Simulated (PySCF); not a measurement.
## Orbital picture of AtC

r²SCAN0 at R = 2.155 Å; At def2-SVP with ECP60, C def2-SVP; scalar-relativistic core potentials (PySCF 2.14). State: ²Π (doublet), unpaired electrons π ↑. Only the outer orbitals are listed, counted within each symmetry, core potentials removing the inner ones.

```json
{"spin": "α", "orbital": "5σ", "occ.": "1", "ε (eV)": "-22.88", "on At (%)": "86", "main shells (%)": "85 At s, 11 C s"}
{"spin": "α", "orbital": "6σ", "occ.": "1", "ε (eV)": "-16.57", "on At (%)": "28", "main shells (%)": "72 C s, 13 At s, 13 At p"}
{"spin": "α", "orbital": "3π", "occ.": "1", "ε (eV)": "-9.39", "on At (%)": "52", "main shells (%)": "51 At p, 48 C p"}
{"spin": "α", "orbital": "7σ", "occ.": "1", "ε (eV)": "-8.98", "on At (%)": "45", "main shells (%)": "44 At p, 40 C p, 16 C s"}
{"spin": "α", "orbital": "3π", "occ.": "1", "ε (eV)": "-8.73", "on At (%)": "84", "main shells (%)": "84 At p, 16 C p"}
{"spin": "α", "orbital": "4π", "occ.": "1", "ε (eV)": "-6.73", "on At (%)": "50", "main shells (%)": "50 C p, 49 At p"}
{"spin": "α", "orbital": "4π", "occ.": "0", "ε (eV)": "-3.58", "on At (%)": "19", "main shells (%)": "81 C p, 16 At p"}
{"spin": "α", "orbital": "8σ", "occ.": "0", "ε (eV)": "-0.80", "on At (%)": "58", "main shells (%)": "50 At p, 46 C p"}
{"spin": "α", "orbital": "9σ", "occ.": "0", "ε (eV)": "6.80", "on At (%)": "91", "main shells (%)": "80 At s, 11 At d"}
{"spin": "β", "orbital": "5σ", "occ.": "1", "ε (eV)": "-22.74", "on At (%)": "91", "main shells (%)": "90 At s"}
{"spin": "β", "orbital": "6σ", "occ.": "1", "ε (eV)": "-15.05", "on At (%)": "32", "main shells (%)": "66 C s, 22 At p, 9 At s"}
{"spin": "β", "orbital": "3π", "occ.": "1", "ε (eV)": "-8.72", "on At (%)": "88", "main shells (%)": "88 At p, 11 C p"}
{"spin": "β", "orbital": "7σ", "occ.": "1", "ε (eV)": "-8.44", "on At (%)": "41", "main shells (%)": "41 At p, 35 C p, 23 C s"}
{"spin": "β", "orbital": "3π", "occ.": "1", "ε (eV)": "-8.33", "on At (%)": "94", "main shells (%)": "93 At p"}
{"spin": "β", "orbital": "4π", "occ.": "0", "ε (eV)": "-3.02", "on At (%)": "15", "main shells (%)": "85 C p, 12 At p"}
{"spin": "β", "orbital": "4π", "occ.": "0", "ε (eV)": "-1.39", "on At (%)": "11", "main shells (%)": "89 C p"}
{"spin": "β", "orbital": "8σ", "occ.": "0", "ε (eV)": "-0.30", "on At (%)": "53", "main shells (%)": "49 C p, 44 At p, 8 At d"}
```

Problem. Which are the highest filled and the lowest empty level, where do they sit, and how wide is the gap?

Solution. Highest filled α 4π at -6.73 eV (in %: 50 C p, 49 At p); lowest empty α 4π at -3.58 eV (in %: 81 C p, 16 At p); the gap at r²SCAN0 is 3.15 eV. Both belong to one degenerate shell, split only by its one-sided filling, so this is no excitation gap.

The bond order (Mayer) is 1.51, the ⟨S²⟩ is 0.760 and the charge on At (Mulliken, basis-dependent) is 0.09. The charge on At (Löwdin, basis-dependent) is 0.21. The dipole moment (positive dipole means At(−)C(+)) is -1.87 D.

These are scalar-relativistic numbers at best; spin–orbit coupling would shift them, the dissociation energy most. The state was picked by a PBE0 search and need not be the measured ground state.
